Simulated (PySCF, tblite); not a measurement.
Isomers of C4H8F2OSi, one GFN2-xTB conformer each. Single-point energies are computed at PBE0/pcSseg-1 (PySCF, gas phase, no added dispersion term), electronic only.

```csv
SMILES,GFN2-xTB relative energy (kJ/mol)
F[C@@H](C[SiH3])[C@@H]1O[C@@H]1F,267.3
FCO[C@@H]1[SiH2]C[C@H]1F,265.4
CO[Si@@H](F)C/C=C/F,0.0
C[C@@H](F)[Si@@H](C=O)CF,375.0
```

Conformers: `[F:1][C@@H:2]([CH2:3][SiH3:4])[C@@H:5]1[O:6][C@@H:7]1[F:8]` with F1–C2–C3–Si4 -61°, F1–C2–C5–O6 168°; `[F:1][CH2:2][O:3][C@@H:4]1[SiH2:5][CH2:6][C@H:7]1[F:8]` with F1–C2–O3–C4 -83°, C2–O3–C4–Si5 169°, O3–C4–Si5–C6 -130°, C4–Si5–C6–C7 11°, Si5–C6–C7–F8 -133°, O3–C4–C7–C6 131°; `[CH3:1][O:2][Si@@H:3]([F:4])[CH2:5]/[CH:6]=[CH:7]/[F:8]` with C1–O2–Si3–F4 57°, O2–Si3–C5–C6 -175°, Si3–C5–C6–C7 -111°; `[CH3:1][C@@H:2]([F:3])[Si@@H:4]([CH:5]=[O:6])[CH2:7][F:8]` with C1–C2–Si4–C5 -61°, C2–Si4–C5–O6 113°, C2–Si4–C7–F8 51°.

What does PBE0/pcSseg-1 give for the same structures?

```tsv
SMILES	PBE0/pcSseg-1 E (Eh)	PBE0/pcSseg-1 (kJ/mol)	GFN2-xTB (kJ/mol)	point group
CO[Si@@H](F)C/C=C/F	-721.07884	0.0	0.0	C1
C[C@@H](F)[Si@@H](C=O)CF	-720.97021	285.2	375.0	C1
FCO[C@@H]1[SiH2]C[C@H]1F	-720.96961	286.8	265.4	C1
F[C@@H](C[SiH3])[C@@H]1O[C@@H]1F	-720.96339	303.1	267.3	C1
```

Both levels put the same isomer lowest; measured from each level's own lowest isomer, the values differ by up to 89.8 kJ/mol (C[C@@H](F)[Si@@H](C=O)CF: 375.0 against 285.2). As drawn, the lowest has an Si–O bond, an Si–F bond and a C=C bond outside aromatic rings, which the highest lacks; the highest has a three-membered ring, which the lowest lacks. Neighbours about 10 kJ/mol apart or less (C[C@@H](F)[Si@@H](C=O)CF and FCO[C@@H]1[SiH2]C[C@H]1F) can change places with a better method, another conformer or zero-point energy.

Which frontier levels, dipoles and rotational constants go with these structures?

```tsv
SMILES	HOMO (eV, PBE0/pcSseg-1)	LUMO (eV)	dipole (D)	A, B, C (MHz)
CO[Si@@H](F)C/C=C/F	-7.11	0.28	3.06	4798, 641.5, 598.2
C[C@@H](F)[Si@@H](C=O)CF	-7.17	-1.76	0.60	1576, 1370, 923.6
FCO[C@@H]1[SiH2]C[C@H]1F	-8.15	0.04	2.15	2477, 1246, 933.5
F[C@@H](C[SiH3])[C@@H]1O[C@@H]1F	-8.65	0.81	1.44	3451, 807.1, 771.6
```

What happens when harmonic zero-point energies from GFN2-xTB frequencies are added?

```csv
SMILES,ZPE (kJ/mol),electronic (kJ/mol),with ZPE (kJ/mol)
CO[Si@@H](F)C/C=C/F,299.3,0.0,0.0
C[C@@H](F)[Si@@H](C=O)CF,292.8,285.2,278.7
FCO[C@@H]1[SiH2]C[C@H]1F,296.5,286.8,284.0
F[C@@H](C[SiH3])[C@@H]1O[C@@H]1F,289.2,303.1,293.1
```

The zero-point energies span 10.1 kJ/mol. The order is unchanged.

Wall-clock times with 16 atoms in the input: PBE0/pcSseg-1 NMR shielding in PySCF (4 runs), 33 to 56 s each. They ran on one thread of Arm Neoverse N1 or Arm Neoverse V2. Each time covers all that its run computed. The hosts were shared, so the times are rough.
